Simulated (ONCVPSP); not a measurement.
# Scattering properties, ONCV potential for Pm (Z = 61)

Pm (Z = 61), optimised norm-conserving Vanderbilt (ONCV), made with ONCVPSP 4.0.1 (PBE, scalar-relativistic). Core [Kr] 4d10, reference 4f5 5s2 5p6 (charge +2). Waves: 5s: rc 1.70 bohr, ncon 4, nbas 9, qcut 3.2 1/bohr, 2 projectors, debl 0.9 Ha; 5p: rc 2.45 bohr, ncon 4, nbas 7, qcut 4.7 1/bohr, 1 projector; d scattering state at 0.05 Ha: rc 2.60 bohr, ncon 4, nbas 7, qcut 3.2 1/bohr, 2 projectors, debl 2.5 Ha; 4f: rc 1.00 bohr, ncon 4, nbas 9, qcut 18.4 1/bohr, 2 projectors, debl 1.2 Ha. Local part: polynomial inside 0.65 bohr (lpopt 3, dvloc0 0 Ha). Core correction: Teter function, fcfact 5.25, rcfact 1.6.

In the s channel the program set the typed energies aside and used -2.023, 0.250 Ha.

The phase is arctan(r·R′/R) of the radial function R(r), unwrapped; energies in Ha, scanned from -4 to 5 Ha. A pole is an energy at which the radial function vanishes at the test radius. The pseudo phase is shifted by a multiple of π to meet the all-electron one at the reference energy, and phase errors are pseudo minus all-electron; the curves can meet again beyond the range given. Levels narrower than the energy grid can be missing from the lists of poles.

```tsv
channel	radius (bohr)	reference energy (Ha)	poles, all-electron	poles, pseudo	unbroken range about the reference energy with phases within 0.05 rad	phase error 1 Ha above the reference energy (rad)
s	1.73	-2.02	-0.57	-0.57, 4.87	below 2.7	-0.000
p	2.49	-1.31	-1.02, 3.14	-1.02, 2.09	below -0.2	-0.028
d	2.64	0.05	0.13, 3.81	0.13, 3.81	the whole range	+0.000
f	1.01	-0.56	1.84	1.84	the whole range	-0.000
```

Note: ghosts flagged at negative energy: s at -430.9 eV, p at -282.6 eV, d at -10886.6 eV; GHOST(+) flagged for s at 140.2 eV. A true bound ghost makes a file unfit for plane-wave use.

Phases in the p channel:

```csv
E (Ha),all-electron,pseudo
-3.98,1.369,1.368
-3.50,1.343,1.343
-3.02,1.305,1.304
-2.54,1.236,1.235
-2.06,1.059,1.055
-1.58,-0.289,-0.299
-1.10,-1.519,-1.520
-0.62,-1.735,-1.745
-0.14,-1.932,-1.984
0.34,-2.433,-2.871
0.82,-3.837,-4.241
1.30,-4.377,-4.538
1.78,-4.542,-4.657
2.26,-4.623,-4.741
2.74,-4.677,-4.837
3.22,-4.719,-5.048
3.70,-4.758,-6.533
4.18,-4.804,-7.547
4.66,-4.869,-7.705
```

Time and hardware: the ONCVPSP run behind this took 6.8 s on one thread (processor not recorded).
